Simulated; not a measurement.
The numbers below are computed, except where a source is named.
All-electron atom: Te IV in [Kr] 4d9 5s2 5p1 6p1 (not the ground configuration). Code: a radial shooting solver on a logarithmic mesh with Libxc functionals. Model: scalar-relativistic Kohn-Sham, BLYP, spin-unpolarised, spherical densities, point nucleus.

Normalised radial functions P(r) = r R(r), r in bohr:

```
   r/bohr * 3d (the largest magnitude, 1.87, reaches the edge; | marks zero)
 0.001772 *
 0.002402 *
 0.003255 *
 0.004412 *
 0.005979 *
 0.008103 *
  0.01089 *
  0.01476 *
  0.02001 |*
  0.02712 | *
  0.03675 |   *
  0.04981 |      *
  0.06751 |            *
  0.09149 |                      *
    0.124 |                                   *
    0.168 |                                               *
   0.2278 |                                                      *
   0.3087 |                                                  *
   0.4183 |                                   *
   0.5669 |                 *
   0.7684 |     *
    1.041 |*
      1.4 *
    1.897 *
    2.572 *
    3.485 *
    4.723 *
    6.401 *
    8.675 *
    11.76 *
```

3d: eigenvalue -606.59 eV, 0 radial nodes, <r> = 0.297 bohr, 90 % of the charge inside 0.466 bohr.

Time and hardware: the calculation behind this took 0.17 s of wall time on one thread of Arm Neoverse N1. The host was shared with other jobs, which can slow a run.
